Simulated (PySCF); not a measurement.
A species of formula C7H8FNSi has this rotational fingerprint, computed with PBE0/pcSseg-1 in PySCF (dipole) on a GFN2-xTB geometry, gas phase:

```
Rotational constants : A = 1630, B = 877.4, C = 700.3 MHz
Dipole components    : |μa| = 3.12 D, |μb| = 3.27 D, |μc| = 1.38 D
Inertial defect      : -164.45 u·Å²
κ                    : -0.62
```

Task: Which candidate fits, each taken in the one conformer that was computed?
A. `CC#Cc1ccn([SiH3])c1F`
B. `[CH2:1]=[CH:2][CH2:3][C@:4]1([F:5])[SiH2:6][CH:7]=[C:8]1[C:9]#[N:10]` with C1–C2–C3–C4 110°, C2–C3–C4–F5 67°
C. `[CH:1]#[C:2][SiH2:3][C@H:4]([CH3:5])/[C:6]([C:7]#[N:8])=[CH:9]/[F:10]` with C2–Si3–C4–C5 180°, Si3–C4–C6–C7 73°
D. `[CH:1]#[C:2][CH2:3][Si@:4]1([F:5])[CH2:6][C@@H:7]([C:8]#[N:9])[CH2:10]1` with C2–C3–Si4–F5 180°, C3–Si4–C6–C7 -109°, Si4–C6–C7–C8 -131°, C6–C7–C10–Si4 10°, C3–Si4–C10–C7 109°

Result: B. It is C=CC[C@]1(F)[SiH2]C=C1C#N, an asymmetric top, point group C1. The candidates at the same level (rigid rotor, commonest isotopes):

| SMILES | A (MHz) | B (MHz) | C (MHz) | μa (D) | μb (D) | μc (D) | Δ (u·Å²) | point group | rotor |
| --- | --- | --- | --- | --- | --- | --- | --- | --- | --- |
| C=CC[C@]1(F)[SiH2]C=C1C#N | 1630 | 877.4 | 700.3 | 3.12 | 3.27 | 1.38 | -164.45 | C1 | asymmetric top |
| C#CC[Si@]1(F)C[C@@H](C#N)C1 | 1717 | 762.5 | 588.2 | 4.45 | 1.00 | 0.00 | -98.08 | Cs | asymmetric top |
| CC#Cc1ccn([SiH3])c1F | 3064 | 564.8 | 481.1 | 1.60 | 0.40 | 0.01 | -9.10 | – | near-prolate asymmetric top |
| C#C[SiH2][C@H](C)/C(C#N)=C/F | 1227 | 936.7 | 684.2 | 2.79 | 0.59 | 3.72 | -212.87 | C1 | asymmetric top |

`C#CC[Si@]1(F)C[C@@H](C#N)C1` has C 16 % too low; `CC#Cc1ccn([SiH3])c1F` has A 88 % too high; `C#C[SiH2][C@H](C)/C(C#N)=C/F` has A 25 % too low. No structure here is proved a minimum.

Time and hardware: 4 timed runs behind this (PBE0/pcSseg-1 NMR shielding; inputs of 18 atoms) took 21 to 66 s of wall time each, on one thread of various AMD EPYC, Arm Neoverse and Intel Xeon processors (where recorded). Some hosts were shared with other jobs, which can slow a run.
